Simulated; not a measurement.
`B/C=C(/C)F` + `CC=N` → `BN=CC` + `C=C(C)F` at 400 K and 1 bar (ligand exchange at a B–C bond).

Gas-phase electronic energies from the program, PBE0-D4/def2-TZVP geometries. CCSD(T)/CBS adds triple-zeta CCSD(T) − MP2 to the extrapolated MP2 energy (def2 sets, frozen cores). One conformer a species, not always the lowest.

```json
{"species": "`B/C=C(/C)F`", "CCSD(T)/CBS energy (Eh)": "-242.31971", "H − E (kJ/mol)": "249.1", "S (J/(mol·K))": "346.2"}
{"species": "`CC=N`", "CCSD(T)/CBS energy (Eh)": "-133.79309", "H − E (kJ/mol)": "199.7", "S (J/(mol·K))": "281.6"}
{"species": "`BN=CC`", "CCSD(T)/CBS energy (Eh)": "-159.20986", "H − E (kJ/mol)": "235.3", "S (J/(mol·K))": "322.8"}
{"species": "`C=C(C)F`", "CCSD(T)/CBS energy (Eh)": "-216.93493", "H − E (kJ/mol)": "212.5", "S (J/(mol·K))": "307.0"}
```

H − E and S are ideal-gas, rigid-rotor, harmonic terms from PBE0-D4/def2-TZVP, for one conformer and one mirror image of each species. 1 Eh = 2625.50 kJ/mol, R = 8.31446 J/(mol·K).

**Question.** By hand: ΔE, ΔH, ΔS and ΔG.

**Answer.** ΔE = (-159.20986) + (-216.93493) − (-242.31971) − (-133.79309) = -0.03199 Eh = -84.0 kJ/mol. Δ(H − E) = 235.3 + 212.5 − 249.1 − 199.7 = -1.0, so ΔH = -85.0 kJ/mol. ΔS = 322.8 + 307.0 − 346.2 − 281.6 = 2.0 J/(mol·K). ΔG = -85.0 − 400 × (2.0)/1000 = -85.8 kJ/mol.

**Question.** By hand: the equilibrium constant, and the temperature at which ΔG would vanish if ΔH and ΔS stayed fixed.

**Answer.** log₁₀ K = −ΔG/(RT ln 10) = 11.2. ΔH and −TΔS have one sign here, so there is no such temperature. One of them is within its doubt of zero, so this could turn.

The number of gas molecules stays the same, so ΔS is small and ΔH decides. A doubt of 5 kJ/mol in ΔE shifts log₁₀ K by 0.7 here. Other conformers and mirror images would add mixing entropy, several J/(mol·K) or more a flexible species. These are equilibria of isolated gas molecules and say nothing of rates. Largest T1 diagnostic: 0.015 (customary marks: 0.02 for closed shells, 0.045 for open ones).

Wall times of runs on species here (8 to 11 atoms): PBE0-D4/def2-TZVP relaxation (4 runs), 11 to 25 s each; PBE0-D4/def2-TZVP vibrational analysis (4 runs), 29 s to 3.1 min each. They ran on 2 to 4 threads of various Arm Neoverse processors (where recorded). Some hosts were shared, so the times are rough. The program was a development build.
